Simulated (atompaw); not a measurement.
**zinc PAW (atompaw): all-electron and pseudo phase curves**

atompaw 4.2.0.5 input, output lines left out:

```
Zn 30
GGA-PBE scalarrelativistic loggrid 1500 logderivrange -3 5 201
4 4 3 0 0 0
4 1 0
0 0 0
c
c
c
v
c
c
v
v
2
2.45 2.25 1.65 2.05
y
0.1
n
y
0.85
n
y
2.2
n
custom rrkj gramschmidtortho sinc
bessel
1.70
2.45
2.45
2.45
1.35
1.35
```

The phase is arctan(r·u′/u) with u = r·R(r), unwrapped; energies in Ry, scanned from -3 to 5 Ry. A pole is an energy at which the radial function vanishes at the test radius. The pseudo phase is shifted by a multiple of π to meet the all-electron one at the reference energy, and phase errors are pseudo minus all-electron; the curves can meet again beyond the range given. Levels narrower than the energy grid can be missing from the lists of poles.

| channel | radius (bohr) | reference energy (Ry) | poles, all-electron | poles, pseudo | unbroken range about the reference energy with phases within 0.05 rad | phase error 1 Ry above the reference energy (rad) |
| --- | --- | --- | --- | --- | --- | --- |
| s | 2.47 | -0.44 | 1.24 | 1.23, 3.52 | below 2.6 | -0.000 |
| p | 2.47 | -0.08 | 2.37 | 2.37 | below 4.7 | -0.000 |
| d | 2.47 | -0.75 | -0.66, 4.42 | -0.66, 4.43 | the whole range | +0.000 |

Phases in the d channel:

```tsv
E (Ry)	all-electron	pseudo
-3.00	1.347	1.347
-2.52	1.328	1.328
-2.04	1.302	1.302
-1.56	1.259	1.259
-1.08	1.139	1.139
-0.60	-1.678	-1.677
-0.12	-1.886	-1.886
0.36	-2.002	-2.002
0.84	-2.183	-2.183
1.32	-2.585	-2.585
1.80	-3.462	-3.462
2.28	-4.143	-4.143
2.76	-4.420	-4.420
3.24	-4.553	-4.553
3.72	-4.634	-4.633
4.20	-4.691	-4.690
4.68	-4.736	-4.736
```

The atompaw run behind this needed 5 s on one thread (processor not recorded).
